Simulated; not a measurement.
System: CaCl, charge 1, multiplicity 1. SMILES: [Cl][Ca+]
Geometry: optimised at B3LYP-D3(BJ)/def2-TZVP.

Property: vertical electron affinity (to the doublet state of charge +0; a negative value means that the extra electron is unbound and the number depends on the basis; each state is the SCF solution reached for its spin), in eV. Correlated levels leave the core frozen; radicals and triplets are spin-unrestricted; no spin-orbit term is included. Frozen are the shells of the preceding noble gas and the d and f shells that filled before the atom's block. The outer core of K, Ca and their heavier congeners is not correlated, a term that matters for these elements. No relativistic terms. Anions need diffuse functions: plain sets have none, and the def2-D sets add few, on some elements no p functions. Basis-set limits of correlation are two-point, X^-3; Hartree-Fock from the larger set.

```json
[
 {"level": "HF/def2-SVPD", "program": "unnamed code", "vertical electron affinity (eV)": "___"},
 {"level": "HF/def2-QZVPPD", "program": "unnamed code", "vertical electron affinity (eV)": "5.62"},
 {"level": "SVWN5/def2-TZVPD", "program": "unnamed code", "vertical electron affinity (eV)": "6.00"},
 {"level": "wB97X/def2-TZVPD", "program": "unnamed code", "vertical electron affinity (eV)": "5.63"},
 {"level": "MP2/def2-TZVPPD", "program": "unnamed code", "vertical electron affinity (eV)": "5.68"},
 {"level": "SCS-MP2/def2-TZVPPD", "program": "unnamed code", "vertical electron affinity (eV)": "___"},
 {"level": "CCSD(T)/def2-SVPD", "program": "unnamed code", "vertical electron affinity (eV)": "5.68"},
 {"level": "CCSD(T)/def2-TZVPPD", "program": "unnamed code", "vertical electron affinity (eV)": "___"},
 {"level": "CCSD(T)/CBS(def2-TZVPPD,def2-QZVPPD)", "program": "unnamed code", "vertical electron affinity (eV)": "5.69"}
]
```

**Question.** Complete the blanks.

**Answer.** 
- HF/def2-SVPD, vertical electron affinity (eV): 5.64
- SCS-MP2/def2-TZVPPD, vertical electron affinity (eV): 5.66
- CCSD(T)/def2-TZVPPD, vertical electron affinity (eV): 5.70
